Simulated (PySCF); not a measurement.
ethenyl(silyloxy)silane (C2H8OSi2), SMILES C(=C)[SiH2]O[SiH3]. Heavy atoms are numbered as in [CH2:1]=[CH:2][SiH2:3][O:4][SiH3:5]. Hydrogens are named by the atom that carries them.

Coordinates come from a ωB97X-D3(BJ)/def2-SVP optimisation. The values are those of a single conformer.

Method: B3LYP/def2-TZVP in PySCF.

Atomic charges (e), one atom of each kind:

| atom | Löwdin | Mulliken | IAO | meta-Löwdin |
|---|---|---|---|---|
| C1 (CH2) | -0.20 | -0.24 | -0.26 | -0.21 |
| C2 (CH) | -0.31 | -0.23 | -0.45 | -0.37 |
| Si3 (SiH2) | 0.22 | 0.47 | 1.05 | 0.90 |
| O4 | -0.02 | -0.40 | -0.89 | -0.83 |
| Si5 (SiH3) | 0.17 | 0.36 | 0.91 | 0.77 |
| H on C1 | 0.13 | 0.13 | 0.15 | 0.12 |
| H on C2 | 0.14 | 0.11 | 0.15 | 0.12 |
| H on Si3 | -0.04 | -0.07 | -0.17 | -0.13 |
| H on Si5 | -0.05 | -0.06 | -0.16 | -0.12 |

**Question.** Give the Mayer and Wiberg (Löwdin basis) orders of the bonds. (The exact figures need the calculation; the answer reports its results.)

**Answer.** 
| bond | Mayer | Wiberg |
|---|---|---|
| C1–C2 | 1.90 | 2.21 |
| C2–Si3 | 0.99 | 1.13 |
| Si3–O4 | 1.09 | 1.53 |
| O4–Si5 | 1.12 | 1.59 |
